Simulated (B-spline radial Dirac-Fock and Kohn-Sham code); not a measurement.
**X-ray scattering factor of Sm⁺**

System: Sm⁺, configuration 1s2 2s2 2p6 3s2 3p6 3d10 4s2 4p6 4d10 4f5 5s2 5p6 6s1 6p1 (an excited configuration).

The run's input, task.json:

```json
{"items": [{
  "Z": 62,
  "q": 1,
  "cfg": [[1, 0, 2], [2, 0, 2], [2, 1, 6], [3, 0, 2], [3, 1, 6], [3, 2, 10], [4, 0, 2], [4, 1, 6], [4, 2, 10], [4, 3, 5], [5, 0, 2], [5, 1, 6], [6, 0, 1], [6, 1, 1]],
  "A": 152,
  "rrms": 5.0819,
  "do": ["scatter"],
  "s": [0.0, 0.05, 0.06, 0.08, 0.1, 0.13, 0.17, 0.21, 0.27, 0.35, 0.44, 0.56, 0.71, 0.9, 1.15, 1.46, 1.86, 2.36, 3.0, 3.82, 4.86, 6.18, 7.86],
  "pz": [0, 0.1, 0.14, 0.21, 0.3, 0.43, 0.62, 0.89, 1.3, 1.8, 2.6, 3.8, 5.5, 7.9, 11.0, 16.0, 23.0, 34.0, 49.0, 70.0, 100.0],
  "hv_scatter": [1000, 2000, 5000, 30000, 50000, 200000, 500000, 1000000]
}]}
```

Launch: `python xray_run.py task.json out`

The computed values come from a B-spline atomic structure program: relativistic Hartree-Fock (Dirac-Fock) wave functions, averaged over the configuration. f₀ is the Fourier transform of the spherical electron density, S the Waller-Hartree incoherent function, and s = sin θ/λ.

| s (Å⁻¹) | f₀ | S |
| --- | --- | --- |
| 0 | 61.000 | 0.000 |
| 0.05 | 59.713 | 1.614 |
| 0.06 | 59.213 | 2.152 |
| 0.08 | 58.082 | 3.242 |
| 0.1 | 56.853 | 4.297 |
| 0.13 | 54.949 | 5.828 |
| 0.17 | 52.381 | 7.840 |
| 0.21 | 49.785 | 9.804 |
| 0.27 | 45.902 | 12.593 |
| 0.35 | 41.098 | 16.014 |
| 0.44 | 36.521 | 19.355 |
| 0.56 | 31.606 | 22.964 |
| 0.71 | 26.726 | 26.748 |
| 0.9 | 22.073 | 30.976 |
| 1.15 | 18.113 | 35.747 |
| 1.46 | 15.114 | 40.293 |
| 1.86 | 12.068 | 44.264 |
| 2.36 | 8.822 | 47.684 |
| 3 | 6.267 | 50.821 |
| 3.82 | 4.865 | 53.608 |
| 4.86 | 3.853 | 55.940 |
| 6.18 | 2.738 | 57.717 |
| 7.86 | 1.818 | 58.896 |

f₀ starts at the number of electrons, 61, and has fallen to half at s ≈ 0.59 Å⁻¹. The sum of ⟨r²⟩ over the electrons is 76.50 bohr².
